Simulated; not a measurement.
Rf IV, 101 electrons, occupied as [Rn] 5f14 7p1 (not the ground configuration).

Calculated with a radial shooting solver on a logarithmic mesh with Libxc functionals: scalar-relativistic Kohn-Sham, AM05, spin-polarised, spherical densities, point nucleus; open shells are filled with parallel spins first (spin-orbit coupling, left out, can overturn this in heavy ions).

Energy parts (hartree):
total: -38505.5928
kinetic: 48570.5565
electron-nucleus: -100421.6354
Hartree: 13921.0797
exchange-correlation: -575.5936

Orbitals (lengths in bohr, moments of r in powers of bohr; r(max) is where P^2 peaks):
orbital  occ.  eigenvalue (hartree)      <r^2>      <r>    r(max)
1s up       1             -5815.204  0.0001799  0.01119  0.006313
1s down     1             -5815.203  0.0001799  0.01119  0.006313
2s up       1             -1143.679   0.002645  0.04699   0.03934
2s down     1             -1143.679   0.002645  0.04699   0.03934
2p up       3             -897.8780   0.002578  0.04578   0.03522
2p down     3             -897.8777   0.002578  0.04578   0.03522
3s up       1             -300.4214    0.01707   0.1219    0.1127
3s down     1             -300.4212    0.01707   0.1219    0.1127
3p up       3             -234.1257    0.01951   0.1295    0.1191
3p down     3             -234.1255    0.01951   0.1295    0.1191
3d up       5             -188.1077    0.01646   0.1187   0.09804
3d down     5             -188.1075    0.01646   0.1187   0.09804
4s up       1             -82.65845    0.07692   0.2610    0.2498
4s down     1             -82.65818    0.07692   0.2610    0.2498
4p up       3             -61.16897    0.09399   0.2878    0.2741
4p down     3             -61.16867    0.09399   0.2878    0.2741
4d up       5             -43.63915     0.1014   0.2971    0.2765
4d down     5             -43.63884     0.1014   0.2971    0.2765
4f up       7             -26.36278    0.09411   0.2851    0.2348
4f down     7             -26.36249    0.09411   0.2851    0.2348
5s up       1             -20.45265     0.3069   0.5239    0.5038
5s down     1             -20.45212     0.3069   0.5239    0.5038
5p up       3             -13.46710     0.4038   0.5997    0.5695
5p down     3             -13.46659     0.4038   0.5997    0.5695
5d up       5              -7.33663     0.5379   0.6883    0.6319
5d down     5              -7.33593     0.5378   0.6883    0.6319
5f up       7              -1.75635      1.040   0.9327    0.7420
5f down     7              -1.75490      1.038   0.9319    0.7420
6s up       1              -3.97739      1.434    1.134     1.043
6s down     1              -3.97535      1.434    1.134     1.043
6p up       3              -2.32502      2.287    1.428     1.275
6p down     3              -2.32203      2.278    1.426     1.275
6d up       0              -1.04292      5.076    2.109     1.756
6d down     0              -1.02816      4.896    2.073     1.744
7s up       0              -1.08269      8.088    2.700     2.460
7s down     0              -1.05183      7.913    2.667     2.425
7p up       1              -0.76142      13.03    3.432     3.209

The highest occupied level is 7p up at -20.719 eV. The configuration is held as typed, so some empty levels lie below it. Spin moment in Bohr magnetons: 1. The density falls to 0.001 e/bohr^3 at r = 4.32 bohr.

Timing: the run behind this took 0.48 s of wall time on one thread (processor not recorded).
